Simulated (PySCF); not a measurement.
**SMILES C(#C)C#C/C=C/C, C$_{7}$H$_{6}$**

Molfile (atoms numbered from 1):
```
C7H6
     RDKit          3D

 13 12  0  0  0  0  0  0  0  0999 V2000
    4.5355   -0.1949   -0.9036 C   0  0  0  0  0  0  0  0  0  0  0  0
    3.3488   -0.0232   -0.7779 C   0  0  0  0  0  0  0  0  0  0  0  0
    2.0151    0.1655   -0.6315 C   0  0  0  0  0  0  0  0  0  0  0  0
    0.8221    0.3278   -0.4879 C   0  0  0  0  0  0  0  0  0  0  0  0
   -0.5556    0.5357   -0.3362 C   0  0  0  0  0  0  0  0  0  0  0  0
   -1.3683   -0.3278    0.2749 C   0  0  0  0  0  0  0  0  0  0  0  0
   -2.8329   -0.1212    0.4390 C   0  0  0  0  0  0  0  0  0  0  0  0
    5.5677   -0.3419   -1.0104 H   0  0  0  0  0  0  0  0  0  0  0  0
   -0.9407    1.4599   -0.7532 H   0  0  0  0  0  0  0  0  0  0  0  0
   -0.9653   -1.2443    0.6866 H   0  0  0  0  0  0  0  0  0  0  0  0
   -3.0966   -0.1157    1.4971 H   0  0  0  0  0  0  0  0  0  0  0  0
   -3.3830   -0.9379   -0.0298 H   0  0  0  0  0  0  0  0  0  0  0  0
   -3.1513    0.8184   -0.0071 H   0  0  0  0  0  0  0  0  0  0  0  0
  1  2  3  0
  2  3  1  0
  3  4  3  0
  4  5  1  0
  5  6  2  0
  6  7  1  0
  1  8  1  0
  5  9  1  0
  6 10  1  0
  7 11  1  0
  7 12  1  0
  7 13  1  0
M  END
```

Theory: PySCF, TDDFT BHandHLYP/def2-SVPD excited states, vertical, gas phase. Geometry: GFN2-xTB.

Q: How strongly do the lowest singlets absorb one photon, and two photons of half the energy?

A: δ for parallel linear polarisation; σ at the peak of a Lorentzian of half width 0.1 eV, single beam; Ω is circular over linear.
| state | E (eV) | f | photon λ (nm) | δ (au) | σ (GM) | Ω | main |
| --- | --- | --- | --- | --- | --- | --- | --- |
| S1 | 4.34 | 0.000 | 572 | <0.1 | 0.00 | – | HOMO−1→LUMO 0.63, HOMO→LUMO+1 0.29 |
| S2 | 4.49 | 0.175 | 552 | 3.34 | 0.03 | 0.97 | HOMO→LUMO 0.64, HOMO−1→LUMO+1 0.28 |
| S3 | 4.52 | 0.000 | 548 | 0.16 | 0.00 | 1.50 | HOMO→LUMO+1 0.62, HOMO−1→LUMO 0.30 |
| S4 | 6.30 | 1.145 | 394 | 8.01 | 0.12 | 0.78 | HOMO−1→LUMO+1 0.32, HOMO→LUMO 0.27 |
| S5 | 6.53 | 0.001 | 380 | 5.12 | 0.08 | 1.50 | HOMO→LUMO+2 0.70, HOMO→LUMO+3 0.14 |

Among these, the strongest one-photon state is S4, the strongest two-photon state S4, with a dipole change of 0.2 D (relaxed, norm of the difference vector).

Timing: the PySCF run behind this (13 atoms in its input) needed 25 s (wall time) on one thread of Arm Neoverse V1. The host was shared, so the time is rough.
